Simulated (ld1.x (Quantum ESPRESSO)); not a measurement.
## u(r) = r·R(r): atom against pseudo-atom (neptunium (Np))

Columns: radius, all-electron u(r) and pseudo u(r) of the 7p shell (level -1.21 eV) of neptunium in the configuration [Xe] 4f14 5d10 5f4 6s2 6p6 6d1 7s2 7p0; LDA (PZ), scalar-relativistic, ultrasoft scheme, ld1.x (Quantum ESPRESSO) 7.5.

| r (bohr) | all-electron | pseudo |
| --- | --- | --- |
| 0.190 | 0.0322 | 0.0283 |
| 0.380 | 0.0017 | 0.1055 |
| 0.570 | -0.1169 | 0.2112 |
| 0.760 | -0.0566 | 0.3179 |
| 0.950 | 0.0634 | 0.3989 |
| 1.140 | 0.1542 | 0.4353 |
| 1.330 | 0.1930 | 0.4200 |
| 1.520 | 0.1867 | 0.3590 |
| 1.710 | 0.1491 | 0.2670 |
| 1.900 | 0.0932 | 0.1624 |
| 2.090 | 0.0286 | 0.0611 |
| 2.280 | -0.0383 | -0.0275 |
| 2.470 | -0.1032 | -0.1014 |
| 2.660 | -0.1637 | -0.1637 |
| 2.850 | -0.2186 | -0.2186 |
| 3.040 | -0.2673 | -0.2673 |
| 3.230 | -0.3097 | -0.3097 |
| 3.420 | -0.3460 | -0.3460 |
| 3.610 | -0.3763 | -0.3763 |
| 3.800 | -0.4011 | -0.4011 |
| 3.990 | -0.4209 | -0.4209 |
| 4.180 | -0.4361 | -0.4361 |
| 4.370 | -0.4471 | -0.4471 |
| 4.560 | -0.4543 | -0.4543 |
| 4.750 | -0.4581 | -0.4581 |
| 4.940 | -0.4590 | -0.4590 |

Question: How many radial nodes do the two functions have?

Answer: The all-electron 7p function has n − l − 1 = 5 (the table is too coarse to show those close to the nucleus); the pseudo-wave has 1, since 1 lower shell of the same l stays in the valence.

Question: At about which radius was the pseudo-wave matched?

Answer: 2.85 bohr, where the columns begin to agree (steps of 0.19 bohr).

Question: Is the pseudo-wave norm-conserving?

Answer: No, it belongs to an ultrasoft set: the norm inside the radius is not constrained, and the difference is carried by the augmentation charge.

Time and hardware: the run behind this needed 1.6 s on one thread (processor not recorded).
